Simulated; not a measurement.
Geometry (Å), basis def2-QZVPPD:
```xyz
2

Bi     0.00000     0.00000    -0.77392
Br     0.00000     0.00000     1.83530
```

Output of a run of the program:

```
Functional definition: HF
integrals: 1.09 GiB planned
1178 factors; integrals over basis functions are off by at most 1.2e-3 eV
mean field: 1.05 GiB planned
mean field evaluation 1: about -75812.4949 eV, gradient 1.6e1 eV
mean field evaluation 2: about -75812.5330 eV, gradient 1.6e1 eV
mean field evaluation 4: about -75813.8307 eV, gradient 1.8e0 eV
mean field evaluation 8: about -75813.8842 eV, gradient 3.5e-1 eV
mean field evaluation 16: about -75813.8864 eV, gradient 3.5e-6 eV
mean field evaluation 32: about -75812.7610 eV, gradient 1.7e0 eV
mean field evaluation 64: about -75813.8859 eV, gradient 8.1e-2 eV
mean field evaluation 96: about -75813.8653 eV, gradient 6.9e-1 eV
mean field evaluation 128: about -75813.8087 eV, gradient 2.0e0 eV
mean field evaluation 160: about -75812.8909 eV, gradient 9.1e-1 eV
mean field evaluation 192: about -75810.4018 eV, gradient 9.6e0 eV
mean field evaluation 224: about -75813.8820 eV, gradient 3.7e-1 eV
mean field evaluation 256: about -75812.8077 eV, gradient 1.1e-1 eV
mean field evaluation 288: about -75812.9447 eV, gradient 8.4e-3 eV
mean field evaluation 320: about -75812.7319 eV, gradient 6.8e-1 eV
mean field evaluation 352: about -75812.1557 eV, gradient 3.4e-1 eV
mean field evaluation 384: about -75811.4767 eV, gradient 1.4e0 eV
mean field evaluation 416: about -75810.9455 eV, gradient 5.5e0 eV
mean field evaluation 448: about -75811.2083 eV, gradient 5.3e0 eV
mean field evaluation 480: about -75811.1863 eV, gradient 9.2e-2 eV
mean field evaluation 512: about -75811.1426 eV, gradient 9.1e-1 eV
mean field evaluation 544: about -75811.1745 eV, gradient 2.0e0 eV
mean field evaluation 576: about -75810.0606 eV, gradient 4.7e-2 eV
mean field evaluation 608: about -75808.4495 eV, gradient 1.7e1 eV
mean field evaluation 640: about -75812.9415 eV, gradient 1.4e-1 eV
mean field evaluation 672: about -75812.8091 eV, gradient 1.9e-3 eV
mean field evaluation 704: about -75811.7379 eV, gradient 5.2e0 eV
mean field evaluation 736: about -75811.2554 eV, gradient 1.6e1 eV
mean field evaluation 768: about -75812.2601 eV, gradient 2.0e0 eV
mean field evaluation 800: about -75811.6963 eV, gradient 1.7e-1 eV
mean field evaluation 832: about -75811.4960 eV, gradient 7.3e-2 eV
mean field evaluation 864: about -75811.4954 eV, gradient 4.5e-2 eV
mean field evaluation 896: about -75811.1867 eV, gradient 1.7e-2 eV
mean field evaluation 928: about -75811.1880 eV, gradient 9.2e-2 eV
mean field evaluation 960: about -75810.5337 eV, gradient 2.5e0 eV
mean field evaluation 992: about -75810.0614 eV, gradient 2.7e-1 eV
mean field evaluation 1024: about -75810.0473 eV, gradient 1.0e0 eV
mean field evaluation 1056: about -75809.5627 eV, gradient 5.7e0 eV
mean field evaluation 1088: about -75813.8863 eV, gradient 2.9e-2 eV
mean field -75813.88635040 eV, -2786.1089348793 hartree, gradient 3.5e-6 eV, S^2 0.761098; 18 other end points of the search recorded, 0 dependent functions left out
determinant -75813.88635040 eV, -2786.1089348793 hartree, with singles and doubles -75822.15317237 eV, -2786.4127349832 hartree
determinant -75812.94467999 eV, -2786.0743291301 hartree, with singles and doubles -75820.93051585 eV, -2786.3678031850 hartree
determinant -75812.80909533 eV, -2786.0693464858 hartree, with singles and doubles -75820.84636233 eV, -2786.3647106003 hartree
determinant -75812.16440121 eV, -2786.0456544139 hartree, with singles and doubles -75819.97158722 eV, -2786.3325632076 hartree
determinant -75811.84059570 eV, -2786.0337547806 hartree, with singles and doubles -75819.72255315 eV, -2786.3234113745 hartree
determinant -75811.69768187 eV, -2786.0285027944 hartree, with singles and doubles -75820.15450763 eV, -2786.3392854087 hartree
determinant -75811.49523716 eV, -2786.0210630884 hartree, with singles and doubles -75819.17934281 eV, -2786.3034487628 hartree
determinant -75811.18671695 eV, -2786.0097251798 hartree, with singles and doubles -75818.90321050 eV, -2786.2933010874 hartree
determinant -75811.10848970 eV, -2786.0068503816 hartree, with singles and doubles -75818.85724823 eV, -2786.2916120053 hartree
23 core orbitals not correlated
reference -75813.88635040 eV, -2786.1089348793 hartree; 7, 6 occupied and 156, 157 virtual orbitals, 1178 factors
second order -7.54573912 eV of doubles, -0.00000000 eV of singles
coupled cluster: 1.76 GiB planned
cycle   1  -8.15325826 eV  change   -7.4e-1 eV  update   2.1e-2
cycle   2  -8.17206019 eV  change   -1.9e-2 eV  update   4.3e-3
cycle   3  -8.17108423 eV  change    9.8e-4 eV  update   1.6e-3
cycle   4  -8.17091844 eV  change    1.7e-4 eV  update   6.0e-4
cycle   5  -8.17088963 eV  change    2.9e-5 eV  update   2.2e-4
cycle   6  -8.17089844 eV  change   -8.8e-6 eV  update   8.7e-5
cycle   7  -8.17092586 eV  change   -2.7e-5 eV  update   3.6e-5
cycle   8  -8.17094160 eV  change   -1.6e-5 eV  update   1.5e-5
perturbative correction -0.38533983 eV, -0.0141609775 hartree
Total energy: -75822.44263183 eV, -2786.4233724221 hartree
```

Question: Write an input that produces this run.

Answer: Several could match; the one computed here: 
Input:
```yaml
crystal:
  periodic: [false, false, false]
  atoms:
    - {symbol: Bi, position_ang: [-0.00000000, -0.00000000, -0.77392244]}
    - {symbol: Br, position_ang: [0.00000000, 0.00000000, 1.83530178]}
basis:
  gaussian:
    orbitals: def2-QZVPPD.json
total_charge: -1
magnetization: {spin_polarized: true, initial_magnetization: 1}
correlation: {method: ccsd_t, electrons: outside_noble_gas}
```
A basis named .json is the Basis Set Exchange file of that set.
